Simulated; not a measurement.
All-electron atom: Rf XIV in [Rn] 5f5. Method: Dirac Kohn-Sham, relativistic LDA (MacDonald-Vosko exchange, VWN5 correlation), spin-unpolarised, spherical densities, finite nucleus; open shells fill j = l - 1/2 first; Fermi nuclear charge, rms radius 5.95 fm (estimated from 0.836 A^(1/3) + 0.57 fm); computed with a radial shooting solver on a logarithmic mesh with Libxc functionals.

Normalised radial functions P(r) = r R(r) (large component), r in bohr:

r	5d5/2	6p1/2	5f5/2
0.0008493	0.0000	0.0260	0.0000
0.001298	0.0001	0.0368	0.0000
0.001999	0.0002	0.0529	0.0000
0.003055	0.0007	0.0765	0.0000
0.004668	0.0023	0.1113	0.0000
0.007132	0.0072	0.1598	0.0001
0.01099	0.0222	0.2192	0.0006
0.01679	0.0626	0.2628	0.0027
0.02565	0.1589	0.2313	0.0108
0.03951	0.3470	0.0411	0.0407
0.06038	0.5677	-0.2605	0.1300
0.09226	0.5402	-0.3248	0.3366
0.141	-0.0892	0.1680	0.6326
0.2172	-0.8292	0.4682	0.6877
0.3318	-0.2422	-0.3367	0.0409
0.5071	1.1842	-0.5671	-0.9734
0.781	1.2457	0.7737	-1.2346
1.193	0.3880	1.0966	-0.6255
1.824	0.0325	0.3199	-0.1182
2.787	0.0004	0.0178	-0.0053

5d5/2: eigenvalue -416.48 eV, 2 radial nodes at r = 0.135, 0.356 bohr, <r> = 0.673 bohr, 90 % of the charge inside 0.965 bohr. 6p1/2: eigenvalue -267.89 eV, 4 radial nodes at r = 0.0420, 0.126, 0.288, 0.622 bohr, <r> = 1.07 bohr, 90 % of the charge inside 1.49 bohr. 5f5/2: eigenvalue -264.02 eV, 1 radial node at r = 0.338 bohr, <r> = 0.772 bohr, 90 % of the charge inside 1.14 bohr.

Cost: the run behind this took 0.16 s of wall time on one thread (processor not recorded).
